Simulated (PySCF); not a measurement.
Symmetry of computed structures. Theory: CAM-B3LYP/def2-SVPD in PySCF (dipole) on a GFN2-xTB geometry, gas phase. The symmetry is that of the one conformer found, every atom within 0.08 Å of its image; none is proved a minimum here.

**Question.** `[O:1]=[C:2]=[C:3]([Cl:4])/[CH:5]=[CH:6]/[SiH3:7]` with C2–C3–C5–C6 180°, H–Si7–C6–C5 0° (nearest H): symmetry, top, dipole?

**Answer.** Cs; asymmetric top; symmetry number 1; 2 operations, which sort the 12 atoms into 11 sets; dipole 0.73 D, in the ab plane, which is the mirror; A, B, C = 3172, 799.4, 643.2 MHz.

**Question.** `[CH3:1]/[CH:2]=[CH:3]\[CH:4]=[CH:5]/[S:6][SiH3:7]` with C2–C3–C4–C5 180°, C4–C5–S6–Si7 180°, H–C1–C2–C3 0° (nearest H), H–Si7–S6–C5 -60° (nearest H): symmetry, top, dipole?

**Answer.** Cs; near-prolate asymmetric top; symmetry number 1; 2 operations, which sort the 17 atoms into 15 sets; dipole 1.20 D, in the ab plane, which is the mirror; A, B, C = 8438, 590.6, 557.4 MHz.

**Question.** `[CH3:1][Si@@H:2]1[CH2:3][CH:4]=[CH:5][S:6][CH2:7]1` with C1–Si2–C3–C4 -165°, Si2–C3–C4–C5 19°, C4–C5–S6–C7 13°, C5–S6–C7–Si2 -43°: symmetry, top, dipole?

**Answer.** C1; asymmetric top; symmetry number 1; this conformer is chiral (no improper operation); dipole 2.08 D; A, B, C = 2956, 1414, 1023 MHz.

Timing: 3 timed runs behind this (TDDFT CAM-B3LYP/def2-SVPD; inputs of 12 to 17 atoms) took 25 s to 2.1 min of wall time each, on one thread of various AMD EPYC, Arm Neoverse and Intel Xeon processors. The hosts were shared with other jobs, which can slow a run.
